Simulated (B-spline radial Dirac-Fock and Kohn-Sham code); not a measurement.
# X-ray scattering factor of Th

System: the Th atom in the configuration [Rn] 6d3 7s1 (not the ground configuration).

Input of the calculation (task.json; shells as n, l, electrons):

```json
{"items": [{
  "Z": 90,
  "q": 0,
  "cfg": [[1, 0, 2], [2, 0, 2], [2, 1, 6], [3, 0, 2], [3, 1, 6], [3, 2, 10], [4, 0, 2], [4, 1, 6], [4, 2, 10], [4, 3, 14], [5, 0, 2], [5, 1, 6], [5, 2, 10], [6, 0, 2], [6, 1, 6], [6, 2, 3], [7, 0, 1]],
  "A": 232,
  "rrms": 5.7848,
  "do": ["scatter"],
  "s": [0.0, 0.05, 0.1, 0.15, 0.2, 0.25, 0.3, 0.35, 0.4, 0.45, 0.5, 0.6, 0.7, 0.8, 0.9, 1.0, 1.1, 1.2, 1.4, 1.6, 1.8, 2.0, 2.5, 3.0, 3.5, 4.0, 5.0, 6.0],
  "pz": [0, 0.1, 0.13, 0.18, 0.23, 0.31, 0.41, 0.54, 0.72, 0.95, 1.3, 1.7, 2.2, 3.0, 3.9, 5.2, 6.9, 9.1, 12.0, 16.0, 21.0],
  "hv_scatter": [1000, 2000, 10000, 17479.3, 20000, 30000, 50000, 100000]
}]}
```

Run with: `python xray_run.py task.json out`

The computed values come from a radial atomic solver: relativistic Hartree-Fock (Dirac-Fock) wave functions, averaged over the configuration. f₀ is the Fourier transform of the spherical electron density, S the Waller-Hartree incoherent function, and s = sin θ/λ.

| s (Å⁻¹) | f₀ | S |
| --- | --- | --- |
| 0 | 90.000 | 0.000 |
| 0.05 | 88.142 | 2.275 |
| 0.1 | 83.980 | 5.871 |
| 0.15 | 79.363 | 9.112 |
| 0.2 | 74.914 | 12.214 |
| 0.25 | 70.750 | 15.180 |
| 0.3 | 66.906 | 17.994 |
| 0.35 | 63.383 | 20.583 |
| 0.4 | 60.144 | 22.901 |
| 0.45 | 57.142 | 24.988 |
| 0.5 | 54.336 | 26.930 |
| 0.6 | 49.220 | 30.610 |
| 0.7 | 44.713 | 34.100 |
| 0.8 | 40.787 | 37.353 |
| 0.9 | 37.383 | 40.335 |
| 1 | 34.409 | 43.023 |
| 1.1 | 31.769 | 45.412 |
| 1.2 | 29.388 | 47.532 |
| 1.4 | 25.246 | 51.197 |
| 1.6 | 21.847 | 54.401 |
| 1.8 | 19.169 | 57.322 |
| 2 | 17.145 | 60.020 |
| 2.5 | 14.016 | 65.861 |
| 3 | 11.982 | 70.325 |
| 3.5 | 10.127 | 73.572 |
| 4 | 8.444 | 76.000 |
| 5 | 6.114 | 79.491 |
| 6 | 4.980 | 81.919 |

f₀ starts at the number of electrons, 90, and has fallen to half at s ≈ 0.69 Å⁻¹. The sum of ⟨r²⟩ over the electrons is 110.1 bohr². It fixes the forward electron scattering factor, f_e(0) = (a₀/3)Σ⟨r²⟩ = 19.424 Å.
